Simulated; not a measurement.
Input (PBE0/def2-TZVPD):

Input:
```yaml
crystal:
  periodic: [false, false, false]
  atoms:
    - {symbol: O, position_ang: [-1.05752451, -0.01592736, -0.05367498]}
    - {symbol: H, position_ang: [-1.26037887, 0.85551842, 0.34715648]}
    - {symbol: H, position_ang: [-1.15319404, -0.67761238, 0.66373553]}
    - {symbol: O, position_ang: [1.05733295, -0.02561551, 0.05369969]}
    - {symbol: H, position_ang: [1.26821314, 0.84344485, -0.34816737]}
    - {symbol: H, position_ang: [1.14689228, -0.68900791, -0.66292238]}
basis:
  gaussian:
    orbitals: def2-TZVPD
hamiltonian:
  xc: {name: PBE0}
total_charge: 2
```

Output:

```
Functional definition: PBE0
integrals: 0.02 GiB planned
572 factors; their error is unknown
mean field: 0.29 GiB planned
mean field evaluation 1: about -4112.8966 eV, gradient 9.4e1 eV
mean field evaluation 2: about -4110.7060 eV, gradient 9.7e1 eV
mean field evaluation 4: about -4125.9745 eV, gradient 4.8e-1 eV
mean field evaluation 8: about -4125.9685 eV, gradient 5.0e-1 eV
mean field evaluation 16: about -4125.9687 eV, gradient 9.6e-6 eV
mean field -4125.96873586 eV, -151.6265543607 hartree, gradient 9.6e-6 eV, S^2 0.000000; 0 other end points of the search recorded, 0 dependent functions left out
reference -4125.96876115 eV, -151.6265552902 hartree; 9, 9 occupied and 107, 107 virtual orbitals, 572 factors
Total energy: -4125.96876115 eV, -151.6265552902 hartree
```

This state (charge 2, singlet) is run at the relaxed geometry of the species with charge 1 and multiplicity 2.
